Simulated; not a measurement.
`C=C(C)C=O` + `[OH][AlH2]` → `O=[CH][AlH][OH]` + `C=CC` at 700 K and 1 bar (formal exchange of groups at a C–C bond).

Calculated with an electronic-structure code (gas phase, PBE0-D4/def2-TZVP geometries, no zero-point term in ΔE). CBS: MP2 limit from def2 TZ/QZ plus the TZ coupled-cluster correction, frozen cores. This one scheme is used for every species. Each species was taken in one conformer, which may not be the lowest.

```csv
species,CCSD(T)/CBS energy (Eh),H − E (kJ/mol),S (J/(mol·K))
`C=C(C)C=O`,-230.96479,303.9,414.4
`[OH][AlH2]`,-319.03157,111.2,312.7
`O=[CH][AlH][OH]`,-432.23688,160.4,409.7
`C=CC`,-117.74610,260.0,340.6
```

H − E and S are ideal-gas, rigid-rotor, harmonic terms from PBE0-D4/def2-TZVP, for one conformer and one mirror image of each species. 1 Eh = 2625.50 kJ/mol, R = 8.31446 J/(mol·K).

Question: By hand: ΔE, ΔH, ΔS and ΔG.

Answer: ΔE = (-432.23688) + (-117.74610) − (-230.96479) − (-319.03157) = 0.01338 Eh = 35.1 kJ/mol. Δ(H − E) = 160.4 + 260.0 − 303.9 − 111.2 = 5.3, so ΔH = 40.4 kJ/mol. ΔS = 409.7 + 340.6 − 414.4 − 312.7 = 23.2 J/(mol·K). ΔG = 40.4 − 700 × (23.2)/1000 = 24.2 kJ/mol.

Question: By hand: the equilibrium constant, and the temperature at which ΔG would vanish if ΔH and ΔS stayed fixed.

Answer: log₁₀ K = −ΔG/(RT ln 10) = -1.8. ΔG = 0 at ΔH/ΔS = 1741 K.

TΔS isn't small against ΔH here. A doubt of 5 kJ/mol in ΔE shifts log₁₀ K by 0.4 here. Other conformers and mirror images would add mixing entropy, several J/(mol·K) or more a flexible species. Modes under 60 cm⁻¹, often nearly free rotors, make the harmonic entropy too high. These are equilibria of isolated gas molecules and say nothing of rates. Largest T1 diagnostic: 0.015 (customary marks: 0.02 for closed shells, 0.045 for open ones).

Wall-clock times of runs on species here (5 to 11 atoms): PBE0-D4/def2-TZVP relaxation (4 runs), 2.9 to 21 s each; PBE0-D4/def2-TZVP vibrational analysis (4 runs), 22 s to 2 min each. They ran on 2 to 4 threads of Arm Neoverse V1 (where recorded). Some hosts were shared, and the program was a development build.
